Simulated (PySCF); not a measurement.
Al(H)3(HNMe2) (C2H10AlN), SMILES CNC.[AlH3] (of its parts, which are bonded in the computed structure), neutral, multiplicity 1.

Coordinates come from a PBE0-D3(BJ)/def2-SVP optimisation. The structure was generated by enumeration; whether it is a known compound was not checked.

Two levels are set side by side: TDDFT-PBE/def2-SVPD (PySCF) and TDDFT-B3LYP/def2-SVPD (PySCF). Vertical, same geometry. The lowest singlet is HOMO→LUMO 100 % with PBE and HOMO→LUMO 97 % with the other functional; states are paired by order. Differences are taken from unrounded values.

```csv
quantity,TDDFT-B3LYP
lowest singlet excitation (eV),5.98
lowest triplet excitation (TDA) (eV),5.79
```

Q: What does TDDFT-PBE give, and how far is it from TDDFT-B3LYP? (The exact figures need the calculation; the answer reports its results.)

A: 
| quantity | TDDFT-PBE | TDDFT-PBE minus TDDFT-B3LYP |
|---|---|---|
| lowest singlet excitation (eV) | 5.32 | -0.66 |
| lowest triplet excitation (TDA) (eV) | 5.19 | -0.60 |

Functionals without exact exchange tend to place singlet excitations lower, as here. Differences between two approximate levels are no errors against the true value.

Rough cost on one machine, each run with all the roots and properties that it gave: TDDFT-B3LYP against TDDFT-PBE about 3 times.
